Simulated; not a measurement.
What each rung costs, and what it gives

The pair of K⁺ (SMILES [K+], atom 1) and C2H4O (SMILES CC=O, atoms 2–8), both closed shells, in one local arrangement (a lower one may exist), relaxed at PBE0-D4/def2-TZVP:

K1  (0.345, 0.560, -3.721)
C2  (-0.296, -0.544, 0.899)
C3  (0.264, 0.506, 0.026)
O4  (0.263, 0.470, -1.189)
H5  (-1.062, -0.098, 1.543)
H6  (0.488, -0.900, 1.576)
H7  (-0.714, -1.373, 0.330)
H8  (0.712, 1.378, 0.536)
(Å)

Interaction energies are counterpoise-corrected; the time is that of the whole pair.

Computed with an electronic-structure code (basis: as named in each row); correlated methods freeze the cores. The outer core shell of Li, Na, Mg and K is correlated. The def2 sets are not built for correlating such inner shells, so the correlated values are less sure here. B3LYP uses VWN-RPA correlation. Extrapolation: Hartree–Fock as exp(−7.88 √X), correlation as X^−2.97.

Times are rough, for one single point on 4 threads of a shared host (AMD EPYC 9R45).

The estimate by CCSD(T) at an estimated basis limit (MP2 extrapolated from triple and quadruple zeta, plus CCSD(T) − MP2 in triple zeta) is -94.5 kJ/mol.

| method | basis | time (s) | interaction energy (kJ/mol) | method less estimate |
| --- | --- | --- | --- | --- |
| HF | STO-3G | under 1 | -70.0 | 24.6 |
| PBE-D4 | STO-3G | under 1 | -81.4 | 13.1 |
| SPW92 | def2-SVP | under 1 | -104.8 | -10.3 |
| PBE-D4 | def2-SVP | under 1 | -94.3 | 0.2 |
| PBE0-D4 | def2-SVP | under 1 | -98.1 | -3.5 |
| B3LYP-D4 | 6-31G | under 1 | -109.1 | -14.6 |
| PBE-D4 | def2-TZVPPD | under 1 | -94.0 | 0.5 |
| revPBE-D4 | def2-TZVPPD | under 1 | -88.7 | 5.8 |
| BLYP-D4 | def2-TZVPPD | under 1 | -94.3 | 0.2 |
| CCSD(T) | def2-SVP | 1 | -86.9 | 7.7 |
| PBE0-D4 | def2-TZVPPD | 1 | -96.8 | -2.3 |
| B3LYP-D4 | def2-TZVPPD | 1 | -98.0 | -3.5 |
| HSE06-D4 | def2-TZVPPD | 1 | -96.8 | -2.2 |
| r2SCAN-D4 | def2-TZVPPD | 1 | -95.1 | -0.5 |
| wB97M-V | def2-SVP | 2 | -97.9 | -3.4 |
| B2PLYP | def2-TZVPPD | 2 | -93.2 | 1.3 |
| wB97X-V | def2-TZVPPD | 2 | -96.7 | -2.2 |
| B97M-V | def2-TZVPPD | 3 | -94.8 | -0.3 |
| wB97M-V | def2-TZVPPD | 3 | -96.4 | -1.9 |
| MP2 | def2-QZVPPD | 6 | -92.6 | 2.0 |
| CCSD(T) | def2-TZVPPD | 21 | -89.4 | 5.2 |

The T1 diagnostic stays at or below 0.015.
